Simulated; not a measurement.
Kinetic energies: the exact non-interacting value of the Kohn-Sham orbitals and orbital-free approximations, in hartree. Species: Ba [Xe] 6s2; Bh [Rn] 5f14 6d5 7s2; Rn [Rn]; Am [Rn] 5f7 7s2; Sg6+ [Rn] 5f14. Method: non-relativistic Kohn-Sham, r2SCAN, spin-polarised, spherical densities, point nucleus; meta-GGA in the generalised Kohn-Sham scheme; computed with a radial shooting solver on a logarithmic mesh with Libxc functionals. Every spin shell is full or empty, so the densities are truly spherical. Functionals are evaluated on that one density, not self-consistently.

| functional | Ba | Bh | Rn | Am | Sg6+ |
|---|---|---|---|---|---|
| exact | 7883.62 | 36733.7 | 21866.5 | 27695.5 | 35917.3 |
| Thomas-Fermi | 7478.0 | 35197 | 20885 | 26492 | 34409 |
| von Weizsacker | 3159.0 | 11791 | 7556.4 | 9256.2 | 11569 |
| TF + vW | 10637 | 46987 | 28441 | 35748 | 45979 |
| TF + vW/9 | 7829.0 | 36507 | 21724 | 27520 | 35695 |
| APBEK | 7890.9 | 36757 | 21881 | 27714 | 35940 |
| Perdew 92 | 7829.7 | 36509 | 21726 | 27522 | 35697 |
| Thakkar | 7833.8 | 36425 | 21697 | 27473 | 35616 |
| LKT | 9331.3 | 41982 | 25258 | 31834 | 41070 |
| PG1 | 9018.4 | 40814 | 24509 | 30917 | 39924 |
| DePristo-Kress | 7873.3 | 36665 | 21828 | 27645 | 35850 |
| Ernzerhof | 7849.4 | 36572 | 21769 | 27573 | 35760 |

Timing: 5 timed runs behind this took 0.35 to 1.2 s of wall time each (median 0.42 s), on one thread (processor not recorded).
